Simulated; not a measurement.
Results of a calculation; reference values are marked as such.
All-electron atom: O2+ in 1s1 2s2 2p3 (not the ground configuration).

Level of theory: non-relativistic Kohn-Sham, LDA (Slater exchange, Perdew-Zunger correlation), spin-polarised, spherical densities, point nucleus; open shells are filled with parallel spins first (a radial shooting solver on a logarithmic mesh with Libxc functionals).

Energy parts (hartree):
total: -53.43653
kinetic: 53.22978
electron-nucleus: -122.59902
Hartree: 21.85881
exchange-correlation: -5.92611

Orbitals (lengths in bohr, moments of r in powers of bohr; r(max) is where P^2 peaks):
orbital  occ.  eigenvalue (hartree)  r(max)   <1/r>
1s up       1             -23.13965  0.1262   7.861
1s down     0             -21.30532  0.1281   7.718
2s up       1              -2.43164  0.7716   1.534
2s down     1              -2.11449  0.8124   1.437
2p up       3              -1.93281  0.6416   1.498
2p down     0              -1.57684  0.7042   1.355
3s up       0              -0.55007   2.597  0.4738
3s down     0              -0.50900   2.778  0.4457
3p up       0              -0.43748   2.764  0.4292
3p down     0              -0.39834   3.047  0.3968

The highest occupied level is 2p up at -52.594 eV. The configuration is held as typed, so some empty levels lie below it. Spin moment in Bohr magnetons: 4. Virial ratio -V/T = 2.00388. Summed over all electrons, <r^2> = 5.237 bohr^2, which gives a Langevin (diamagnetic) susceptibility term of -4.15 x 10^-6 cm^3/mol. The electron density at the nucleus is 180 e/bohr^3. The spin density at the nucleus is 159.4 e/bohr^3 (1s 157.9, 2s 1.5), a Fermi contact field of 8.36e+03 T. The density falls to 0.001 e/bohr^3 at r = 2.48 bohr.

Cost: the run behind this took 0.09 s of wall time on one thread (processor not recorded).
